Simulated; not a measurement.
Two members of one family (Series ZnMeX), computed with an electronic-structure code in the gas phase. Binding counts from free atoms in the multiplicity of their measured ground term, without zero-point energy. The structures are stationary points that may keep the symmetry of their start.

First: ZnMe(OMe) (singlet, charge 0, PBE-D4/def2-SVP geometry).

Cartesian coordinates in Å:
```
Zn 0.2662 0.5625 -0.0459
C 1.9249 1.3403 -0.6408
H 2.7761 0.6580 -0.4427
H 2.1180 2.2946 -0.1102
H 1.8970 1.5497 -1.7297
O -1.3301 0.0139 0.5521
C -1.7913 -1.3060 0.5889
H -1.1731 -1.9904 1.2263
H -1.8671 -1.7921 -0.4184
H -2.8205 -1.3306 1.0204
```

```json
{"level": "PBE-D4/def2-SVP", "HOMO (eV)": "-5.19", "LUMO (eV)": "-0.84", "gap (eV)": "4.36", "binding per atom (eV)": "3.64"}
{"level": "PBE-D4/def2-TZVPD", "HOMO (eV)": "-5.67", "LUMO (eV)": "-1.26", "gap (eV)": "4.41", "binding per atom (eV)": "3.59"}
{"level": "r2SCAN-D4/def2-TZVP", "HOMO (eV)": "-5.90", "LUMO (eV)": "-0.77", "gap (eV)": "5.13", "binding per atom (eV)": "3.55"}
{"level": "PBE0-D4/def2-SVP", "HOMO (eV)": "-6.78", "LUMO (eV)": "-0.06", "gap (eV)": "6.71", "binding per atom (eV)": "3.57"}
{"level": "LC-ωPBE/def2-TZVP", "HOMO (eV)": "-9.93", "LUMO (eV)": "1.61", "gap (eV)": "11.54", "binding per atom (eV)": "3.55"}
```

Metal–donor distances: 1 × C 1.93 Å, 1 × O 1.79 Å.

Second: ZnMe(vinyl) (singlet, charge 0, PBE-D4/def2-SVP geometry).

| atom | x (Å) | y (Å) | z (Å) |
| --- | --- | --- | --- |
| Zn1 | -0.294 | -0.068 | 0.453 |
| C2 | -0.785 | 0.883 | 2.075 |
| H3 | -1.239 | 1.870 | 1.843 |
| H4 | 0.100 | 1.065 | 2.722 |
| H5 | -1.522 | 0.306 | 2.670 |
| C6 | 0.204 | -1.002 | -1.169 |
| C7 | 1.002 | -0.491 | -2.131 |
| H8 | -0.177 | -2.029 | -1.350 |
| H9 | 1.444 | 0.520 | -2.067 |
| H10 | 1.267 | -1.054 | -3.047 |

Q: What does the change do? Estimate second minus first.

A: 
```
              level  Δ HOMO (eV)  Δ LUMO (eV)  Δ gap (eV)  Δ binding per atom (eV)
    PBE-D4/def2-SVP        -0.76        -0.18        0.58                     0.18
  PBE-D4/def2-TZVPD        -0.48        -0.27        0.21                     0.18
r2SCAN-D4/def2-TZVP        -0.45        -0.50       -0.05                     0.17
   PBE0-D4/def2-SVP        -0.39         0.05        0.43                     0.19
  LC-ωPBE/def2-TZVP        -0.08        -0.19       -0.12                     0.16
```

Metal–donor distances: 2 × C 1.94 Å.

Wall-clock times with 10 atoms in the input: PBE-D4/def2-SVP single point (2 runs), 0.85 to 1.1 s each; PBE0-D4/def2-SVP single point (2 runs), 1.1 to 1.6 s each; LC-wPBE/def2-TZVP single point (2 runs), 1.9 s each; PBE0-D4/def2-TZVP single point (2 runs), 2.4 to 3.2 s each; PBE-D4/def2-TZVPD single point (4 runs), 2.2 to 22 s each; r2SCAN-D4/def2-TZVP single point (6 runs), 3.4 to 15 s each; PBE-D4/def2-SVP relaxation (2 runs), 8.5 to 20 s each. They ran on 4 threads of Arm Neoverse V1 or Intel Xeon at 2.7 GHz. Launch command: `dft run in.yaml --threads 4 --pin off --events-out ev --progress --plain --max-ram 3916MiB`. This isn't a like-for-like benchmark. The hosts were shared, and the program was a development build.
